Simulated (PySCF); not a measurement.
Input for PySCF:
```python
from pyscf import gto, scf, dft

mol = gto.Mole()
mol.atom = '''
    C     0.000000    0.000000    0.000000
    H     1.080145   -0.221601    0.001602
    H    -0.731980   -0.824630   -0.003806
    H    -0.348166    1.046231    0.002204
'''
mol.basis = '6-311g**'
mol.charge = 1
mol.spin = 0
mol.verbose = 4
mol.build()

mf = dft.RKS(mol)
mf.xc = 'wb97m_v'
mf.kernel()
```

### Question
What does this run give for the Mulliken (on the basis functions themselves) charges in atom order, HOMO-LUMO gap?

### Answer

```
Quantity                                                                                        Result
------------------------------------------------------------------  ----------------------------------
Mulliken (on the basis functions themselves) charges in atom order  C1 0.14, H2 0.29, H3 0.29, H4 0.29
HOMO-LUMO gap                                                                                 13.61 eV
```
